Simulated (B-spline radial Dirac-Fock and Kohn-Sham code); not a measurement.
# Es: non-radiative channels of the 4p1/2 vacancy

System: the free einsteinium atom, [Rn] 5f11 7s2.

The run's input, task.json:

```json
{"items": [{
  "Z": 99,
  "q": 0,
  "cfg": [[1, 0, 2], [2, 0, 2], [2, 1, 6], [3, 0, 2], [3, 1, 6], [3, 2, 10], [4, 0, 2], [4, 1, 6], [4, 2, 10], [4, 3, 14], [5, 0, 2], [5, 1, 6], [5, 2, 10], [5, 3, 11], [6, 0, 2], [6, 1, 6], [7, 0, 2]],
  "A": 252,
  "rrms": 5.8505,
  "do": ["binding", "quiet", "decay"],
  "holes": ["K", "L1", "L2", "L3", "M1", "M2", "M3", "M4", "M5", "N1", "N2", "N3", "N4", "N5", "N6", "N7"]
}]}
```

Command: `python xray_run.py task.json out`

Model: independent-particle rates on relativistic LDA orbitals of the hole state (multipoles up to L = 3, Coulomb Auger matrix elements, transition energies from Dirac-Fock). Program: a radial atomic solver. Kinetic energies are configuration averages from the vacuum level; the two-hole energies are estimated from single-hole states.

```
transition  kinetic energy (eV)  width (meV)  share (%)
   N2-N4N6                    –          606        4.9
   N2-N4N7                    –         1980       16.0
   N2-N5N6                    –          966        7.8
   N2-N4O1                194.4          734        5.9
   N2-N4O2                276.8          611        4.9
   N2-N5O2                339.5          500        4.0
   N2-N4O3                367.4          652        5.3
   N2-N4O5                503.6          468        3.8
   N2-N6O2                    –          425        3.4
   N2-N7O2                    –          643        5.2
```

A dash stands for an energy that rests on an unreliable hole state.

Coster-Kronig rates are the weakest part of this model and often come out 1.5 to 2.5 times too large. Super-Coster-Kronig decay this fast strains the one-particle picture, and such widths tend to come out too large. The listed channels hold 61 % of the non-radiative rate. Summed by principal shells, of 12.4 eV in all: NNO 56.3 %, NNN 33.0 %, NNP 5.5 %, NOO 4.3 %, NOP 0.7 %, NNQ 0.2 %.

Values without a named source are computed, but for edge energies of neutral atoms, which are taken from tables.
